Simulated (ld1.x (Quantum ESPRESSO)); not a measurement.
# Pseudopotential generation for neptunium (Np): ultrasoft, revPBE, scalar-relativistic.

* Element: Np (Z = 93)
* Generator: ld1.x (Quantum ESPRESSO) 7.5
* Type: ultrasoft
* Functional: revPBE
* Relativity: scalar-relativistic
* Frozen core: [Xe] 4f14 5d10
* Valence charge: 15
* Reference configuration: 5f5 6s2 6p6 6d0 7s2 7p0
* Partial waves: 6s (bound): rcut 2.10, rcutus 2.35 bohr; 7s (bound): rcut 2.10, rcutus 2.35 bohr; 6p (bound): rcut 2.35, rcutus 2.85 bohr; 7p (bound, empty): rcut 2.35, rcutus 2.85 bohr; 6d (bound, empty): rcut 2.10, rcutus 2.85 bohr; 6d channel at 0.45 Ry: rcut 2.10, rcutus 2.85 bohr; 5f (bound): rcut 1.00, rcutus 1.15 bohr; 5f channel at 0.8 Ry: rcut 1.00, rcutus 1.15 bohr
* Local potential: all-electron potential smoothed inside 2.45 bohr (lloc = -1)
* Core correction: a·sin(br)/r model core inside 0.70 bohr
* Augmentation charge: PSQ, radius 1.10 bohr

All-electron outer shells of the reference configuration (revPBE, scalar-relativistic, ld1.x):

```
shell  level (eV)  outermost node (bohr)  outermost maximum (bohr)
   5p     -213.19                   0.40                      0.69
   5d     -100.68                   0.42                      0.78
   6s      -47.16                   0.76                      1.32
   6p      -21.85                   0.87                      1.60
   7s       -3.77                   1.73                      3.55
   6d       -1.41                   1.05                      2.50
   5f       -1.37                   0.43                      1.03
   7p       -0.98                   2.22                      5.23
```

**Question.** Does the generator finish with these settings?

**Answer.** Yes, a potential is produced and its reference levels are reproduced.

**Question.** Is the overlap operator S = 1 + Σ q|β⟩⟨β| positive definite (Bessel basis up to 400 Ry)?

**Answer.** No: its lowest eigenvalue is -0.069, in the p channel, so the generalised eigenproblem breaks down once the basis is large enough.

Test run stopped at test 1 of 7 (negative rho).

The ghost test of this file was not conclusive. Its overlap operator is not positive definite in a basis up to 400 Ry (lowest eigenvalue s -0.0044, p -0.07), so the file is unfit for use: the generalised eigenproblem breaks down once the basis is large enough, and its test numbers describe a broken file.

Time and hardware: the run behind this needed 2.4 s on one thread (processor not recorded).
